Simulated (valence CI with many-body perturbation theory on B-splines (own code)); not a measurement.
Results of a calculation; reference values are marked as such.
**From CI to CI+MBPT in Fm66+**

Method: configuration interaction combined with many-body perturbation theory (CI+MBPT): six valence electrons over a frozen Dirac-Fock core [Ar] 3d10, a basis of 9 s, 9 p, 8 d, 6 f, 3 g, 1 h functions for each j, with the one-electron correlation potential Σ1, the two-electron term Σ2, the three-electron term Σ3, Breit, model QED; selected CI, second order for the rest, scaled by the run's own slope (own B-spline code, finite nucleus).

The last digits are not significant, and no measured levels were compared; by estimate large intervals hold to a few tenths of a per cent, small ones and those within an open d or f shell to about a per cent. Among the levels kept, up to 690 cm⁻¹ of a level comes from second order outside the variational space, and about a tenth of that is noise between levels of different J, which matters for small intervals.

Each rung adds one term. CI alone is the Dirac-Coulomb CI over the frozen core; QED comes last and gives the full result, which names the levels. Energies are above (4s^2 4p1/2^2 4p3/2^2) J=2 on the same rung, in Ry.

Levels are named by their leading jj configuration (3d3/2^4 stands for four electrons in 3d with j = 3/2), which in mixed levels can hold well under half, so a name can repeat and another be missing. Letters in brackets count levels of one name in rising energy.

| Level | CI alone | + Σ1 | + Σ2 | + Σ3 | + Breit | Full |
| --- | --- | --- | --- | --- | --- | --- |
| (4s^2 4p1/2^2 4p3/2^2) J=0 | 1.009 | 1.009 | 1.000 | 0.996 | 1.008 | 1.007 |
| (4s^2 4p1/2^2 4p3/2 4d3/2) J=2 | 18.573 | 18.544 | 18.520 | 18.523 | 18.494 | 18.412 |
| (4s^2 4p1/2^2 4p3/2 4d3/2) J=0 | 18.904 | 18.875 | 18.850 | 18.853 | 18.839 | 18.757 |
| (4s^2 4p1/2^2 4p3/2 4d3/2) J=1 | 19.029 | 19.000 | 18.967 | 18.970 | 18.942 | 18.859 |
| (4s^2 4p1/2^2 4p3/2 4d3/2) J=3 | 19.063 | 19.034 | 19.007 | 19.009 | 18.967 | 18.886 |
| (4s^2 4p1/2^2 4p3/2 4d5/2) J=4 | 25.875 | 25.863 | 25.835 | 25.840 | 25.682 | 25.616 |
| (4s^2 4p1/2^2 4p3/2 4d5/2) J=2 | 26.420 | 26.408 | 26.356 | 26.359 | 26.210 | 26.144 |
| (4s^2 4p1/2^2 4p3/2 4d5/2) J=3 | 27.586 | 27.573 | 27.480 | 27.477 | 27.323 | 27.257 |
| (4s^2 4p1/2^2 4p3/2 4d5/2) J=1 | 28.016 | 28.004 | 27.926 | 27.921 | 27.783 | 27.717 |
| (4s^2 4p1/2 4p3/2^3) J=1 | 35.854 | 35.900 | 35.947 | 35.948 | 35.573 | 35.583 |
| (4s^2 4p1/2 4p3/2^3) J=2 | 36.330 | 36.376 | 36.415 | 36.414 | 36.031 | 36.041 |
| (4s^2 4p1/2^2 4d3/2^2) J=2 | 37.522 | 37.464 | 37.411 | 37.417 | 37.358 | 37.194 |
| (4s^2 4p1/2^2 4d3/2^2) J=0 | 38.588 | 38.530 | 38.466 | 38.469 | 38.427 | 38.264 |
| (4s^2 4p1/2^2 4d3/2 4d5/2) J=3 | 45.182 | 45.142 | 45.067 | 45.073 | 44.889 | 44.746 |
| (4s^2 4p1/2^2 4d3/2 4d5/2) J=4 | 45.420 | 45.384 | 45.322 | 45.327 | 45.128 | 44.993 |
| (4s^2 4p1/2^2 4d3/2 4d5/2) J=2 | 45.665 | 45.626 | 45.540 | 45.544 | 45.363 | 45.219 |
| (4s^2 4p1/2^2 4d3/2 4d5/2) J=1 | 45.980 | 45.939 | 45.840 | 45.844 | 45.682 | 45.534 |
| (4s^2 4p1/2^2 4p3/2 4f5/2) J=3 | 47.150 | 47.130 | 47.054 | 47.032 | 46.825 | 46.736 |
| (4s^2 4p1/2^2 4p3/2 4f5/2) J=2 | 47.531 | 47.511 | 47.435 | 47.410 | 47.205 | 47.118 |
| (4s^2 4p1/2^2 4p3/2 4f5/2) J=1 | 47.700 | 47.681 | 47.610 | 47.584 | 47.390 | 47.305 |
| (4s^2 4p1/2^2 4p3/2 4f5/2) J=4 | 48.155 | 48.133 | 48.037 | 48.010 | 47.780 | 47.686 |
| (4s 4p1/2^2 4p3/2^3) J=2 | 49.224 | 49.252 | 49.268 | 49.275 | 49.135 | 48.864 |
| (4s^2 4p1/2^2 4p3/2 4f7/2) J=5 | 49.710 | 49.703 | 49.642 | 49.615 | 49.316 | 49.239 |
| (4s^2 4p1/2^2 4p3/2 4f7/2) J=3 | 49.718 | 49.711 | 49.646 | 49.619 | 49.336 | 49.259 |
| (4s^2 4p1/2^2 4p3/2 4f7/2) J=4 | 49.828 | 49.817 | 49.754 | 49.728 | 49.446 | 49.363 |
| (4s^2 4p1/2^2 4p3/2 4f7/2) J=2 | 50.569 | 50.561 | 50.491 | 50.460 | 50.188 | 50.110 |
| (4s 4p1/2^2 4p3/2^3) J=1 | 50.666 | 50.694 | 50.675 | 50.680 | 50.525 | 50.271 |
| (4s^2 4p1/2^2 4d5/2^2) J=4 | 53.879 | 53.855 | 53.714 | 53.708 | 53.401 | 53.272 |
| (4s^2 4p1/2 4p3/2^2 4d3/2) J=2 [a] | 53.908 | 53.925 | 53.952 | 53.960 | 53.542 | 53.471 |
| (4s^2 4p1/2^2 4d5/2^2) J=2 | 54.061 | 54.037 | 53.903 | 53.900 | 53.609 | 53.479 |
| (4s^2 4p1/2 4p3/2^2 4d3/2) J=1 [a] | 53.932 | 53.948 | 53.969 | 53.976 | 53.570 | 53.494 |

(1) How does the ionisation energy move along the ladder, and which term matters most?

Results:

(1) CI alone 4762.2, + Σ1 4763.9, + Σ2 4764.7, + Σ3 4764.0, + Breit 4759.5, + QED 4758.6 eV. The largest step is Breit, -4.6 eV. NIST lists 4760 ± 40 eV (theoretical).

Cost: the calculation behind this took 11 min of wall time on one thread of Intel Xeon at 2.3 GHz. The host was shared with other jobs, which can slow a run.
